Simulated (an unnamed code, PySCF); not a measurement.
Donor–acceptor adduct: BFH2 (SMILES BF) (first 4 atoms) with NH3 (SMILES N); geometry from B3LYP-D3(BJ)/def2-TZVP, rigid monomers moved along the line of their centres of mass till B1···N5 is 2.96 Å.
(charge 0, multiplicity 1):
```xyz
8

B     -0.12648    -0.37308     1.43734
F      0.93690     0.37918     0.92207
H     -1.22101     0.09350     1.20950
H     -0.02571    -1.56617     1.25309
N     -0.20526    -0.35163     4.39983
H     -0.25552     0.63179     4.65384
H      0.70194    -0.70728     4.69070
H     -0.92958    -0.85565     4.90341
```

Counterpoise-corrected where a basis set is named; no monomer relaxation. Rows marked so take none.

Frozen-core correlation. Rows in 6-31G* carry no dispersion term and start afresh at each structure (6-31G* with six Cartesian d functions). MP2/6-31G* freezes PySCF's default core.

Codes used: the unnamed code with Gaussian orbitals; PySCF for 6-31G* rows, the dispersion terms. Each number belongs to the level named beside it.

| level | interaction energy (meV) |
|---|---|
| HF/aug-cc-pVDZ | -301.4 |
| PBE/def2-TZVPPD | -359.4 |
| BP86/6-31G* (no counterpoise) | -429.8 |
| r2SCAN-D3(BJ)/def2-TZVPPD | -381.4 |
| wB97M-V/def2-TZVPPD | -352.8 |
| MP2/6-31G* | (withheld) |
| MP2/6-31G* (no counterpoise) | -434.4 |
| SCS-MP2/aug-cc-pVDZ | -318.0 |
| SCS-MP2/aug-cc-pVTZ | -321.4 |

Q: Some entries are withheld; supply them.

A: 
- MP2/6-31G*, interaction energy (meV): -370.5
